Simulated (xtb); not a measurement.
BiCl₃, charge +3, doublet, geometry from GFN2-xTB of the parent state (such geometries of metal compounds can be far from the true shape) (a state made from the parent by changing its charge; the spin is typed, not shown lowest). The run spreads electrons fractionally over nearly degenerate frontier levels, so the result is a thermally smeared state and not one pure doublet configuration.

The xtb input:
```
$ xtb mol.xyz --gfn 1 --chrg 3 --uhf 1 --json

# file mol.xyz
4

Bi    -0.00429499    -0.00067859     0.52337335
Cl    -1.83836082    -0.99665658    -0.86820175
Cl     0.06559027     2.09816710    -0.84856458
Cl     1.79374020    -1.09819741    -0.83852708
```

**Question.** Give the total energy at the level GFN1-xTB run with xtb.

**Answer.** -12.8659 Eh

**Question.** Give the Mulliken partial charges in atom order at the level GFN1-xTB.

**Answer.** Bi1 1.15, Cl2 0.62, Cl3 0.62, Cl4 0.62
